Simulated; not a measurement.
All numbers were calculated with an electronic-structure code.

Basis-set series for `[Cl][SnH]1[CH2]B[O]1`. Charge 0, multiplicity 1. Sn takes the def2 core potential. All single points use the PBE0-D4/def2-TZVP geometry.

```tsv
functional	basis	functions	energy (Eh)	HOMO (eV)	LUMO (eV)
PBE0-D4	def2-SVP	106	-814.60444	-8.02	-1.22
PBE0-D4	def2-TZVPP	241	-814.93870	-8.09	-1.37
ωB97M-V	def2-SVP	106	-814.78026	-10.14	0.67
ωB97M-V	def2-TZVPP	241	-815.11892	-10.24	0.36
```

Give the rows for def2-QZVPP. (Best estimate.)

The calculation gave: 
| functional | basis | functions | energy (Eh) | HOMO (eV) | LUMO (eV) |
| --- | --- | --- | --- | --- | --- |
| PBE0-D4 | def2-QZVPP | 443 | -814.96307 | -8.10 | -1.42 |
| ωB97M-V | def2-QZVPP | 443 | -815.14204 | -10.25 | 0.24 |

Positive LUMOs are unbound and depend on the basis.

Wall times of runs on this molecule (9 atoms): PBE0-D4/def2-SVP single point, 2.1 s; PBE0-D4/def2-TZVP vibrational analysis, 4.1 min. They ran on 4 threads (processor not recorded). The program was a development build.
